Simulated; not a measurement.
Isoelectronic series with 13 electrons, all held in the configuration [Ne] 3s2 3p1, which need not be the ground one along the series. Method: scalar-relativistic Kohn-Sham, PBE, spin-polarised, spherical densities, finite nucleus; open shells are filled with parallel spins first (spin-orbit coupling, left out, can overturn this in heavy ions); Fermi nuclear charge, rms radius of each element as measured or else 0.836 A^(1/3) + 0.57 fm; computed with a radial shooting solver on a logarithmic mesh with Libxc functionals. Total energies (hartree) and orbital eigenvalues (eV) (* marks an orbital that is empty in some or all of the ions):

| ion | E (hartree) | 3p down* | 3p up | 3s down |
|---|---|---|---|---|
| Al | -242.69163 | -2.2234 | -3.0102 | -7.2816 |
| Ar5+ | -521.21550 | -80.7767 | -82.9186 | -97.2840 |
| V10+ | -910.47299 | -239.1558 | -242.4828 | -267.3966 |
| Ni15+ | -1411.72907 | -474.8190 | -479.3042 | -515.8320 |
| As20+ | -2026.85316 | -787.8135 | -793.4519 | -843.3827 |
| Sr25+ | -2758.22611 | -1178.718 | -1185.512 | -1251.548 |
| Tc30+ | -3608.75845 | -1648.391 | -1656.348 | -1742.337 |
| Cd35+ | -4581.94880 | -2197.910 | -2207.040 | -2318.268 |
| I40+ | -5681.96152 | -2828.555 | -2838.871 | -2982.407 |
| Ce45+ | -6913.7173 | -3541.808 | -3553.324 | -3738.451 |
| Eu50+ | -8282.9931 | -4339.354 | -4352.089 | -4590.815 |
| Er55+ | -9796.6744 | -5223.094 | -5237.066 | -5544.812 |
| Ta60+ | -11462.8792 | -6195.149 | -6210.382 | -6606.802 |
| Pt65+ | -13291.2717 | -7257.880 | -7274.400 | -7784.450 |
| Bi70+ | -15293.3741 | -8413.901 | -8431.737 | -9087.020 |
| Ra75+ | -17482.8295 | -9666.099 | -9685.283 | -10525.70 |
| Np80+ | -19877.4222 | -11017.63 | -11038.20 | -12114.84 |
| Cf85+ | -22497.3313 | -12472.00 | -12494.00 | -13871.48 |
| Lr90+ | -25368.8204 | -14033.03 | -14056.50 | -15817.61 |
| Hs95+ | -28526.4276 | -15704.89 | -15729.88 | -17982.07 |

Timing: 20 timed runs behind this took 0.13 to 0.19 s of wall time each (median 0.14 s), on one thread (processor not recorded).
